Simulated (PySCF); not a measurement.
CH20Ge9N2, SMILES `N#[C][GeH2][GeH2][GeH2][GeH2][GeH2][GeH2][GeH2][GeH2][GeH2][NH2]` (charge 0, multiplicity 1), PySCF with TPSSh-D3(BJ)/def2-TZVP // PBE0-D3(BJ)/def2-SVP. The run hit its time limit unfinished.

```python
import json, numpy as np
from pyscf import gto, dft
from fastk import lowrank_exchange
atoms = """
N     -9.172274    -1.160025     0.667333
C     -8.343966    -0.368436     0.485832
Ge    -6.909817     0.888038     0.185983
Ge    -4.807010    -0.319251     0.235046
Ge    -2.956704     1.184684    -0.215868
Ge    -0.835233     0.007514    -0.196407
Ge     1.007323     1.482778    -0.758665
Ge     3.129344     0.305911    -0.780702
Ge     4.957712     1.762437    -1.429525
Ge     7.074804     0.577838    -1.470000
Ge     8.895351     2.027126    -2.146750
N     10.417846     0.994857    -2.271296
H     -7.194460     1.534484    -1.177515
H     -7.025056     1.936073     1.302296
H     -4.870273    -1.430064    -0.829191
H     -4.657477    -0.966417     1.624015
H     -2.954950     2.303547     0.846000
H     -3.183595     1.841780    -1.593077
H     -0.906632    -1.151087    -1.212269
H     -0.619339    -0.602681     1.203512
H      0.740015     2.098679    -2.147867
H      1.056857     2.635816     0.265064
H      3.033416    -0.874911    -1.769259
H      3.396183    -0.276367     0.622728
H      5.033369     2.943229    -0.438868
H      4.656363     2.344751    -2.826567
H      6.948202    -0.599126    -2.461578
H      7.345085    -0.013866    -0.072422
H      9.173617     3.091394    -1.068206
H      8.498095     2.759931    -3.457015
H     10.347994     0.241298    -2.950711
H     11.260872     1.526904    -2.475862
"""
def scf(charge, spin, dm0=None):
    mol = gto.M(atom=atoms, basis='def2-tzvp', ecp={}, charge=charge, spin=spin, verbose=4, max_memory=5040)
    mf = dft.KS(mol, xc='tpssh').density_fit(auxbasis="def2-universal-jkfit")
    mf.disp = 'd3bj'
    mf.grids.level = 3
    mf.conv_tol = 1e-8
    mf.max_cycle = 60
    mf.kernel(dm0)
    if not mf.converged:
        mf = mf.newton().run(mf.mo_coeff, mf.mo_occ).undo_soscf()
    return mf
mf = scf(0, 0)
lowrank_exchange(mf)  # same exchange matrices as the stock routine, built faster for response steps
e, occ = np.ravel(mf.mo_energy), np.ravel(mf.mo_occ)
ev = 27.211386245988
occupied, empty = np.sort(e[occ > 0]) * ev, np.sort(e[occ == 0]) * ev
print("highest occupied levels (eV):", np.round(occupied[-6:], 3))
print("lowest empty levels (eV):", np.round(empty[:6], 3))
res = dict(converged=bool(mf.converged), energy=mf.e_tot, dispersion=float(mf.get_dispersion()) if mf.do_disp() else 0.0, nlc=bool(mf.do_nlc()), nao=mf.mol.nao, cycles=mf.cycles,
           occupied=occupied[-8:].tolist(), empty=empty[:8].tolist(), dipole=mf.dip_moment().tolist(), s2=float(mf.spin_square()[0]),
           mulliken=mf.mulliken_pop(verbose=3)[1].tolist(), meta_lowdin=mf.mulliken_meta(verbose=3)[1].tolist())
mf.grids = dft.gen_grid.Grids(mf.mol).set(level=2).build()  # coarser grid for the response steps
res["stable_to_uks"] = bool(mf.stability(internal=False, external=True, return_status=True)[3])
for singlet, n in ((True, 6), (False, 3)):
    td = mf.TDA(); td.singlet = singlet; td.nstates = n; td.conv_tol = 1e-4; td.kernel(); td.analyze(verbose=3)
    res["singlets" if singlet else "triplets"] = dict(e=(td.e * ev).tolist(), converged=np.ravel(td.converged).tolist(), f=td.oscillator_strength().tolist() if singlet else None)
dm = mf.make_rdm1()
res["vertical"] = []
for charge, spin in [(1, 1)]:
    ion = scf(charge, spin, np.array([dm / 2, dm / 2]) if dm.ndim == 2 else dm.sum(0))
    res["vertical"].append(dict(charge=charge, spin=spin, energy=ion.e_tot, converged=bool(ion.converged), s2=float(ion.spin_square()[0]), homo=float(np.ravel(ion.mo_energy)[np.ravel(ion.mo_occ) > 0].max() * ev)))
json.dump(res, open("result.json", "w"))
```

The last lines of the output:

```
lowest empty levels (eV): [-1.805 -0.81  -0.656 -0.651 -0.55  -0.381]
Calc dispersion correction with DFTD3.
Parameters: xc=tpssh, version=d3bj, atm=False
Dipole moment(X, Y, Z, Debye):  5.55166,  2.43034, -1.78872
 ** Mulliken atomic charges  **
charge of    0N =     -0.02385
charge of    1C =     -0.16105
charge of    2Ge =      0.07843
charge of    3Ge =     -0.03458
charge of    4Ge =     -0.02937
charge of    5Ge =     -0.01085
charge of    6Ge =     -0.01395
charge of    7Ge =     -0.00971
charge of    8Ge =     -0.02032
charge of    9Ge =     -0.03224
charge of   10Ge =      0.24718
charge of   11N =     -0.64245
charge of   12H =      0.02995
charge of   13H =      0.02995
charge of   14H =      0.02515
charge of   15H =      0.02444
charge of   16H =      0.01304
charge of   17H =      0.01320
charge of   18H =      0.01198
charge of   19H =      0.01202
charge of   20H =      0.00893
charge of   21H =      0.00910
charge of   22H =      0.00809
charge of   23H =      0.00906
charge of   24H =      0.00741
charge of   25H =      0.00735
charge of   26H =      0.00074
charge of   27H =      0.00917
charge of   28H =     -0.01098
charge of   29H =     -0.03183
charge of   30H =      0.23842
charge of   31H =      0.23755
 ** Mulliken atomic charges  **
charge of    0N =     -0.18839
charge of    1C =     -0.11698
charge of    2Ge =      0.32252
charge of    3Ge =      0.10281
charge of    4Ge =      0.08996
charge of    5Ge =      0.09728
charge of    6Ge =      0.09449
charge of    7Ge =      0.09591
charge of    8Ge =      0.09042
charge of    9Ge =      0.07242
charge of   10Ge =      0.43940
charge of   11N =     -0.68889
charge of   12H =     -0.03885
charge of   13H =     -0.03865
charge of   14H =     -0.03538
charge of   15H =     -0.03560
charge of   16H =     -0.04436
charge of   17H =     -0.04469
charge of   18H =     -0.04450
charge of   19H =     -0.04400
charge of   20H =     -0.04586
charge of   21H =     -0.04538
charge of   22H =     -0.04614
charge of   23H =     -0.04536
charge of   24H =     -0.04696
charge of   25H =     -0.04691
charge of   26H =     -0.04882
charge of   27H =     -0.04217
charge of   28H =     -0.06797
charge of   29H =     -0.09659
charge of   30H =      0.22310
charge of   31H =      0.22414
tot grids = 257976
rhf_real2complex: lowest eigs of H = [0.72585537 0.72644146 0.72671315]
<class 'pyscf.df.df_jk.DFRKS'> wavefunction is stable in the real -> complex stability analysis
```
